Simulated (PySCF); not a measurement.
Static polarisabilities and like-pair C6 coefficients by linear response at CAM-B3LYP/def2-SVPD (PySCF, frozen core in the response, non-relativistic, gas phase), PBE0-D3(BJ)/def2-SVP geometries, one conformer each; atomic units unless stated.

```tsv
label	species	α	C6
P	`C[P@H+](P)C(C)(C)C`	104.8	4465
Q	`CC(C)(C)C(=O)Cl`	77.7	2664
R	`C=CCC1=CSN=C1`	94.4	3391
S	`CC(C)=NC1CC1`	82.2	2766
T	`C(CCCC)(=O)Cl`	79.8	2757
U	`C1CN(CC1)C=C`	82.2	2723
```

Question: Estimate the unlike-pair coefficients by the rule C6(AB) = 2·C6(AA)·C6(BB) / [C6(AA)·αB/αA + C6(BB)·αA/αB], and compare with the geometric mean, for PQ, PR, QS, RS, RU, ST, SU and TU.

Answer: 
```json
{"pair": "PQ", "combination rule": "3446", "geometric mean": "3449", "ratio": "0.999"}
{"pair": "PR", "combination rule": "3889", "geometric mean": "3891", "ratio": "0.999"}
{"pair": "QS", "combination rule": "2713", "geometric mean": "2715", "ratio": "0.999"}
{"pair": "RS", "combination rule": "3061", "geometric mean": "3063", "ratio": "0.999"}
{"pair": "RU", "combination rule": "3037", "geometric mean": "3039", "ratio": "1.000"}
{"pair": "ST", "combination rule": "2761", "geometric mean": "2762", "ratio": "1.000"}
{"pair": "SU", "combination rule": "2744", "geometric mean": "2744", "ratio": "1.000"}
{"pair": "TU", "combination rule": "2738", "geometric mean": "2740", "ratio": "0.999"}
```

The rule is exact for one-pole polarisabilities and never exceeds the geometric mean; the two meet where both partners have the same effective excitation energy. These unlike-pair values are estimates, not computed integrals.

Time and hardware: 6 timed runs behind this (TDDFT CAM-B3LYP/def2-SVPD; inputs of 15 to 22 atoms) took 37 s to 9.7 min of wall time each (median 54 s), on one thread of various AMD EPYC, Arm Neoverse and Intel Xeon processors (where recorded). Some hosts were shared, so the times are rough.
